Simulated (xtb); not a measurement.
xtb input (GFN2-xTB):

```bash
xtb mol.xyz --gfn 2 --sp --chrg 1 --uhf 1
```
mol.xyz:
```
7

Si    -1.16715415     0.12281588     0.09724133
P      1.13297119    -0.10870010    -0.15156653
H     -1.67203921    -0.92587735    -0.79830548
H     -1.37508261     1.51277752    -0.32868322
H     -1.32102149    -0.13675264     1.54089242
H      1.72453250    -1.36738446     0.04752699
H      1.98920092     0.82831611     0.45068846
```

Output:

```
           -------------------------------------------------
          |                Calculation Setup                |
           -------------------------------------------------

           -------------------------------------------------
          |                 G F N 2 - x T B                 |
           -------------------------------------------------

        Reference                      10.1021/acs.jctc.8b01176
      * Hamiltonian:
        H0-scaling (s, p, d)           1.850000    2.230000    2.230000
        zeta-weighting                 0.500000
      * Dispersion:
        s8                             2.700000
        a1                             0.520000
        a2                             5.000000
        s9                             5.000000
      * Repulsion:
        kExp                           1.500000    1.000000
        rExp                           1.000000
      * Coulomb:
        alpha                          2.000000
        third order                    shell-resolved
        anisotropic                    true
        a3                             3.000000
        a5                             4.000000
        cn-shift                       1.200000
        cn-exp                         4.000000
        max-rad                        5.000000

          ...................................................
          :                      SETUP                      :
          :.................................................:
          :  # basis functions                  25          :
          :  # atomic orbitals                  23          :
          :  # shells                           11          :
          :  # electrons                        13          :
          :  max. iterations                   250          :
          :  Hamiltonian                  GFN2-xTB          :
          :  restarted?                      false          :
          :  GBSA solvation                  false          :
          :  PC potential                    false          :
          :  electronic temp.          300.0000000     K    :
          :  accuracy                    1.0000000          :
          :  -> integral cutoff          0.2500000E+02      :
          :  -> integral neglect         0.1000000E-07      :
          :  -> SCF convergence          0.1000000E-05 Eh   :
          :  -> wf. convergence          0.1000000E-03 e    :
          :  Broyden damping             0.4000000          :
          :  net charge                          1          :
          :  unpaired electrons                  1          :
          ...................................................

 iter      E             dE          RMSdq      gap      omega  full diag
   1     -6.3108057 -0.631081E+01  0.971E+00    3.98       0.0  T
   2     -6.3515864 -0.407807E-01  0.492E+00    3.39       1.0  T
   3     -6.3536472 -0.206081E-02  0.272E+00    4.12       1.0  T
   4     -6.3546606 -0.101335E-02  0.161E+00    4.04       1.0  T
   5     -6.3542668  0.393778E-03  0.792E-01    4.02       1.0  T
   6     -6.3549184 -0.651613E-03  0.277E-01    3.90       1.0  T
   7     -6.3549353 -0.168986E-04  0.620E-02    3.92       1.0  T
   8     -6.3549394 -0.405102E-05  0.264E-02    3.91       1.4  T
   9     -6.3549395 -0.126996E-06  0.732E-03    3.91       5.2  T
  10     -6.3549396 -0.677268E-07  0.120E-03    3.91      31.6  T
  11     -6.3549396 -0.124547E-08  0.387E-04    3.91      97.8  T
  12     -6.3549396  0.484661E-10  0.190E-04    3.91     198.5  T

   *** convergence criteria satisfied after 12 iterations ***

         #    Occupation            Energy/Eh            Energy/eV
      -------------------------------------------------------------
         1        2.0000           -0.9437351             -25.6803
         2        2.0000           -0.8509660             -23.1560
         3        2.0000           -0.6816172             -18.5477
         4        2.0000           -0.6393154             -17.3967
         5        2.0000           -0.6288222             -17.1111
         6        2.0000           -0.6264742             -17.0472
         7        1.0000           -0.5637649             -15.3408 (HOMO)
         8                         -0.4199731             -11.4281 (LUMO)
         9                         -0.4071327             -11.0786
        10                         -0.3917555             -10.6602
        11                         -0.3695985             -10.0573
        12                         -0.3403313              -9.2609
       ...                                ...                  ...
        23                          0.9052129              24.6321
      -------------------------------------------------------------
                  HL-Gap            0.1437917 Eh            3.9128 eV
             Fermi-level           -0.5434943 Eh          -14.7892 eV

 SCC (total)                   0 d,  0 h,  0 min,  0.004 sec
 SCC setup                      ...        0 min,  0.000 sec (  3.252%)
 Dispersion                     ...        0 min,  0.000 sec (  1.158%)
 classical contributions        ...        0 min,  0.000 sec (  0.711%)
 integral evaluation            ...        0 min,  0.001 sec ( 12.898%)
 iterations                     ...        0 min,  0.003 sec ( 59.713%)
 molecular gradient             ...        0 min,  0.001 sec ( 18.650%)
 printout                       ...        0 min,  0.000 sec (  3.327%)

         :::::::::::::::::::::::::::::::::::::::::::::::::::::
         ::                     SUMMARY                     ::
         :::::::::::::::::::::::::::::::::::::::::::::::::::::
         :: total energy              -6.308048731949 Eh    ::
         :: gradient norm              0.016186816654 Eh/a0 ::
         :: HOMO-LUMO gap              3.912771379248 eV    ::
         ::.................................................::
         :: SCC energy                -6.354938574318 Eh    ::
         :: -> isotropic ES            0.113851021391 Eh    ::
         :: -> anisotropic ES         -0.013048734473 Eh    ::
         :: -> anisotropic XC          0.003485677779 Eh    ::
         :: -> dispersion             -0.002489091138 Eh    ::
         :: repulsion energy           0.046889842369 Eh    ::
         :: add. restraining           0.000000000000 Eh    ::
         :: total charge               1.000000000000 e     ::
         :::::::::::::::::::::::::::::::::::::::::::::::::::::

           -------------------------------------------------
          |                Property Printout                |
           -------------------------------------------------

    * Orbital Energies and Occupations

         #    Occupation            Energy/Eh            Energy/eV
      -------------------------------------------------------------
         1        2.0000           -0.9437351             -25.6803
         2        2.0000           -0.8509660             -23.1560
         3        2.0000           -0.6816172             -18.5477
         4        2.0000           -0.6393154             -17.3967
         5        2.0000           -0.6288222             -17.1111
         6        2.0000           -0.6264742             -17.0472
         7        1.0000           -0.5637649             -15.3408 (HOMO)
         8                         -0.4199731             -11.4281 (LUMO)
         9                         -0.4071327             -11.0786
        10                         -0.3917555             -10.6602
        11                         -0.3695985             -10.0573
        12                         -0.3403313              -9.2609
        13                         -0.2998981              -8.1606
        14                         -0.2791528              -7.5961
Note: The following floating-point exceptions are signalling: IEEE_UNDERFLOW_FLAG IEEE_DENORMAL
normal termination of xtb
        15                         -0.2717114              -7.3936
        16                         -0.1813325              -4.9343
        17                         -0.1522845              -4.1439
        18                          0.2330433               6.3414
       ...                                ...                  ...
        23                          0.9052129              24.6321
      -------------------------------------------------------------
                  HL-Gap            0.1437917 Eh            3.9128 eV
             Fermi-level           -0.5434943 Eh          -14.7892 eV

     #   Z          covCN         q      C6AA      α(0)
     1  14 Si       3.664     0.503    97.326    18.908
     2  15 P        2.868     0.158   153.540    22.267
     3   1 H        0.917     0.017     2.785     2.610
     4   1 H        0.917     0.017     2.787     2.611
     5   1 H        0.915     0.013     2.841     2.636
     6   1 H        0.976     0.146     1.412     1.857
     7   1 H        0.976     0.146     1.413     1.857

 Mol. C6AA /au·bohr⁶  :        874.374834
 Mol. C8AA /au·bohr⁸  :      40386.458304
 Mol. α(0) /au        :         52.746228

Wiberg/Mayer (AO) data.
largest (>0.10) Wiberg bond orders for each atom

 ---------------------------------------------------------------------------
     #   Z sym  total        # sym  WBO       # sym  WBO       # sym  WBO
 ---------------------------------------------------------------------------
     1  14 Si   3.436 --     3 H    0.874     4 H    0.874     5 H    0.859
                             2 P    0.733
     2  15 P    2.704 --     7 H    0.907     6 H    0.907     1 Si   0.733
     3   1 H    1.000 --     1 Si   0.874
     4   1 H    1.000 --     1 Si   0.874
     5   1 H    0.999 --     1 Si   0.859
     6   1 H    0.979 --     2 P    0.907
     7   1 H    0.979 --     2 P    0.907
 ---------------------------------------------------------------------------

Topologies differ in total number of bonds
Writing topology from bond orders to xtbtopo.mol

molecular dipole:
                 x           y           z       tot (Debye)
 q only:        0.125      -0.050       0.188
   full:        0.214      -0.083       0.311       0.982
molecular quadrupole (traceless):
                xx          xy          yy          xz          yz          zz
 q only:        6.228      -1.081      -2.166       0.332       0.295      -4.062
  q+dip:        6.253      -1.142      -1.516       1.091       0.451      -4.737
   full:        7.014      -1.227      -2.410       0.445       0.333      -4.604

           -------------------------------------------------
          | TOTAL ENERGY               -6.308048731949 Eh   |
          | GRADIENT NORM               0.016186816654 Eh/α |
          | HOMO-LUMO GAP               3.912771379248 eV   |
           -------------------------------------------------

------------------------------------------------------------------------
------------------------------------------------------------------------
 total:
 SCF:
```
